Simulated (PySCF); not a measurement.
An unknown is described by computed data only.

Formula: C5H15InSi.

| Quantity | Value |
| --- | --- |
| UV, strongest line | among the 10 lowest singlet transitions: S10 at 7.32 eV (169 nm, f = 0.145) [TDDFT CAM-B3LYP/def2-SVPD] |
| UV, first state | lowest singlet excitation: 4.34 eV (285 nm, f = 0.001) [TDDFT CAM-B3LYP/def2-SVPD] |
| Dipole | 1.56 D [CAM-B3LYP/def2-SVPD] |
| Polarisability | 128.3 au [CAM-B3LYP/def2-SVPD] |
| Triplet | lowest triplet excitation (Tamm–Dancoff): 4.11 eV [TDA CAM-B3LYP/def2-SVPD] |
| 1H NMR | chemical shifts (computed TMS as zero) by class: 4.30 (3 H), 1.45 (6 H), 1.11 (4 H), 0.15 (2 H) ppm [GIAO KT2/pcSseg-1 (def2-TZVP on In)] |
| NMR, other nuclei | isotropic shieldings of nuclei other than C and H, by class: 433 (1 Si) ppm [GIAO KT2/pcSseg-1 (def2-TZVP on In)] |
| Rotational structure | rotational constants A, B, C: 1.356, 0.964, 0.613 GHz [PBE0-D3(BJ)/def2-SVP] |
| 13C NMR | chemical shifts (computed TMS as zero) by class: 19.2 (2 C), 14.3 (2 C), -6.4 (1 C) ppm [GIAO KT2/pcSseg-1 (def2-TZVP on In)] |

Electronic properties: PySCF, gas phase, density fitting. Levels stand in brackets. Geometry: PBE0-D3(BJ)/def2-SVP, one conformer, isolated molecule. Atoms past krypton carry effective core potentials; spin–orbit coupling is left out. NMR classes are plain means over equivalent atoms (diastereotopic ones count apart unless rotation or inversion swaps them), as if these changed places fast.

Q: Give a SMILES that accounts for the data.

A: 5 carbons fall into 3 classes; from least to most shielded: carbon bonded to C, In and 2 H (19.2 ppm, 2 C), carbon bonded to C and 3 H (14.3 ppm, 2 C), carbon bonded to In, Si and 2 H (-6.4 ppm). Hydrogen classes from least to most shielded: 3 H on a silicon bonded to C and 3 H (4.30 ppm), 6 H on 2 like atoms (carbon bonded to C and 3 H) (1.45 ppm, a mean of values up to 0.5 ppm apart in this geometry), 4 H on 2 like atoms (carbon bonded to C, In and 2 H) (1.11 ppm), 2 H on a carbon bonded to In, Si and 2 H (0.15 ppm, a mean of values up to 1.5 ppm apart in this geometry). The other shieldings belong to: 433 ppm, silicon bonded to C and 3 H. The optimised geometry has point group C1 and is an asymmetric top. Structure: `C[CH2][In]([CH2]C)[CH2][SiH3]` (InEt2(CH2SiH3)). The assignments are read from this structure; whether some other isomer fits the data as well wasn't checked. NMR values of atoms bound to In lack the spin–orbit term that these neighbours bring.

Wall time of the runs with 22 atoms in the input: KT2/pcSseg-1 In:def2-TZVP NMR shielding, 3.6 min; TDDFT CAM-B3LYP/def2-SVPD, 4.7 min; PBE0-D3(BJ)/def2-SVP geometry optimisation, 27 min. They ran on one thread of AMD EPYC. Each time covers all that its run computed. The hosts were shared with other jobs, which can slow a run.
